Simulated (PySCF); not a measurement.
**Correlation energy of No (nobelium, neutral)**

Starting occupation: [Rn] 5f14 7s2. Computed with PySCF 2.14 in dyall-v2z with one added diffuse shell each of s, p, d, f, g type (27s24p18d13f3g, 307 functions), with X2C-1e with screened-nucleus spin-orbit coupling, Gaussian nucleus. Frozen: [Xe] 4f14 5d10; 24 electrons correlated; the 244 highest virtual spinors left out.

MP2 pair energies summed by pair of shells (mhartree):

```tsv
pair	energy	share (%)
5f5/2-5f7/2	-295.20	23.8
5f7/2-5f7/2	-182.91	14.7
5f7/2-6p3/2	-141.06	11.4
5f5/2-6p3/2	-107.75	8.7
5f5/2-5f5/2	-98.26	7.9
5f7/2-6p1/2	-75.50	6.1
6p3/2-6p3/2	-50.69	4.1
5f5/2-6p1/2	-49.73	4.0
6p1/2-6p3/2	-41.47	3.3
5f7/2-6s1/2	-40.47	3.3
5f5/2-6s1/2	-30.05	2.4
6p3/2-7s1/2	-25.64	2.1
5f7/2-7s1/2	-22.12	1.8
6p3/2-6s1/2	-17.70	1.4
7s1/2-7s1/2	-17.46	1.4
5f5/2-7s1/2	-14.48	1.2
6p1/2-6p1/2	-9.14	0.7
6p1/2-6s1/2	-8.06	0.7
6p1/2-7s1/2	-6.77	0.5
6s1/2-6s1/2	-4.60	0.4
6s1/2-7s1/2	-1.50	0.1
```

Total MP2 correlation energy: -1240.5 mhartree.

The virtual space was cut to 110 spinors, which keep -1193.5 of the -1240.5 mhartree of MP2 correlation.

```csv
level,correlation energy (mhartree)
CCSD,-987.75
```

Diagnostics: T1 = 0.013, largest double amplitude 0.097.

Q: Is a single reference adequate?

A: Mostly. T1 lies below 0.03, but a double amplitude of this size points to a near-degeneracy that CCSD handles and MP2 describes poorly.

The coupled-cluster values are those of the cut space; adding the MP2 remainder, -47.00 mhartree, estimates the full space.

This basis was not built for core-valence correlation, so the inner-shell part is incomplete.

Time and hardware: of two timed runs behind this, the shorter took 85 s of wall time and the longer 3.9 min, on 8 threads of Intel Xeon Platinum 8488C. The hosts were shared with other jobs. Work shared with other runs, such as the integrals, isn't counted.
